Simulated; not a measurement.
`[SiH3]C1=CC1` + `CO[SiH](C)O` → `C[SiH](O)O[SiH3]` + `CC1=CC1`  (formal exchange of groups at the Si–C bond)

Isolated molecules relaxed with PBE0-D4/def2-TZVP; ΔE leaves out vibrations. CCSD(T)/CBS adds triple-zeta CCSD(T) − MP2 to the extrapolated MP2 energy (def2 sets, frozen cores). DFT in def2-TZVPP. B3LYP here is the variant with VWN-RPA as its local correlation; programs differ in this. Each species was taken in one conformer, which may not be the lowest.

```json
{"level": "B3LYP-D4", "ΔE (kJ/mol)": "-156.6"}
{"level": "ωB97M-V", "ΔE (kJ/mol)": "-157.0"}
{"level": "B2PLYP", "ΔE (kJ/mol)": "-158.8"}
{"level": "SCS-MP2/def2-TZVPP", "ΔE (kJ/mol)": "-161.6"}
{"level": "HF/def2-QZVPP", "ΔE (kJ/mol)": "-170.2"}
{"level": "MP2/def2-QZVPP", "ΔE (kJ/mol)": "-165.4"}
{"level": "SCS-MP2/def2-QZVPP", "ΔE (kJ/mol)": "-163.4"}
{"level": "MP2/CBS(def2)", "ΔE (kJ/mol)": "-165.9"}
```

What does CCSD(T)/CBS give? (An estimate is asked.)

The calculation gave: -159.2 kJ/mol. The listed levels differ from it by 2.6, 2.2, 0.4, -2.4, -11.0, -6.2, -4.2, -6.7 kJ/mol.

Largest T1 diagnostic among the species: 0.011.

From PBE to PBE0 (25 % exact exchange), in def2-TZVPP and without D4, ΔE moves by −7.5 kJ/mol. In def2-TZVPP, CCSD(T) changes the Hartree–Fock value by +11.7 kJ/mol (the triples alone add +2.8 kJ/mol) and MP2 changes it by +5.1 kJ/mol.

CCSD(T)/CBS has its own doubt, a few kJ/mol and more with outer-core shells, so smaller differences from it don't rank the levels.

Wall times of runs on species here (10 to 13 atoms): PBE0-D4/def2-TZVPP single point (4 runs), 1.9 to 13 s each on 2 to 4 threads, plus one NVIDIA H100 GPU for 2 of the runs; PBE0-D4/def2-TZVP vibrational analysis (2 runs), 58 s to 2.7 min each on 2 to 4 threads. They ran on various AMD EPYC and Arm Neoverse processors. The hosts and some GPUs were shared, so the times are rough. The program was a development build.
